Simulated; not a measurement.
Input:

```yaml
crystal:
  periodic: [false, false, false]
  atoms:
    - { symbol: B, position_ang: [0.0, 0.0, 0.0] }
    - { symbol: H, position_ang: [0.0, 0.0, 1.54] }
    - { symbol: O, position_ang: [1.2211, 0.0, -0.705] }
    - { symbol: H, position_ang: [1.5209, -0.9519, -0.8599] }
    - { symbol: O, position_ang: [-1.2211, 0.0, -0.705] }
    - { symbol: H, position_ang: [-1.7308, -0.8467, -0.4965] }
    - { symbol: O, position_ang: [0.0766, 1.621, 0.5392] }
    - { symbol: C, position_ang: [0.5817, 2.0371, 1.7994] }
    - { symbol: H, position_ang: [0.8819, 1.1469, 2.3906] }
    - { symbol: H, position_ang: [1.4635, 2.6937, 1.6467] }
    - { symbol: H, position_ang: [-0.2049, 2.5965, 2.3475] }
    - { symbol: H, position_ang: [0.0407, 0.8604, 1.537] }
basis:
  gaussian: { orbitals: def2-SVP }
hamiltonian:
  xc: pbe0
  dispersion: d4
relax:
  f_tol: 0.15
  max_steps: 25
  restrain:
    - { distance: [0, 6], at: 2.61, k: 30.0 }
    - { distance: [11, 1], at: 1.86, k: 30.0 }
    - { distance: [0, 1], at: 1.19, k: 30.0 }
    - { distance: [11, 6], at: 1.01, k: 30.0 }
```

Run as:

```bash
$ dft run input.yaml --threads 2 --pin off --max-ram 3072MiB --backend cpu --events-out ev --progress --plain --runs-dir out
```

Hardware: 2 threads of Arm Neoverse V2, with other jobs on the host.

Task: Roughly how long does this run take, and how much memory?

Result: 45 s, with a peak of 0.22 GiB, for 21 ionic steps.
